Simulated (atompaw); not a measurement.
# thorium (Th): PAW (atompaw) pseudisation with PBEsol, scalar-relativistic reference atom.

```json
{"Element": "Th", "Generator": "atompaw 4.2.0.5", "Type": "PAW", "Functional": "PBEsol", "Relativity": "scalar-relativistic", "Frozen core": "[Rn]", "Valence charge": "4", "Reference configuration": "5f0 6d2 7s2 7p0", "Partial waves": "7s (bound): rc 3.00 bohr; 7s channel at 0.1 Ry: rc 3.00 bohr; 7p (bound, empty): rc 3.00 bohr; 7p channel at 0.55 Ry: rc 3.00 bohr; 6d (bound): rc 3.00 bohr; 6d channel at 0.55 Ry: rc 3.00 bohr; 5f (bound, empty): rc 1.90 bohr; 5f channel at 0.4 Ry: rc 1.90 bohr", "Local potential": "bessel scheme, radius 2.50 bohr", "Core correction": "smooth core density matched at 2.00 bohr", "Augmentation charge": "sinc compensation charge, radius 2.40 bohr; PAW radius 3.00 bohr; waves and projectors: custom polynom vanderbiltortho"}
```

What the tests gave:

| Property | Result |
| --- | --- |
| Cutoffs needed | 8 Ry and 10 Ry (the cutoffs (Ry, on a coarse ladder) from which the occupation-weighted sum of valence levels, in a spherical-Bessel basis at the reference potential, stays within 10 and 1 mRy of its value at 400 Ry) The cutoffs count occupied waves only; the empty 5f level needs 30 Ry at the loose tolerance. |
| Ghost test | ghost states, extra bound levels that the all-electron valence spectrum of the same l lacks: s at -43.8 eV, p at -23.5 eV; a true bound ghost makes a file unfit for plane-wave use (spherical-Bessel basis up to 400 Ry, 20 bohr box) |
| Lowest eigenvalue of the overlap operator | 0.48 (s channel) |
| Overlap eigenvalues printed by atompaw (projector basis) | 0.085, 1.41, 1.99, 7.47, 114, 165, 411, 462 |
| Share of each valence orbital outside the PAW sphere | 7s 78 %, 7p 95 %, 6d 46 %, 5f 6 % |

Generation and tests took about 13 s on one core of a shared server CPU.
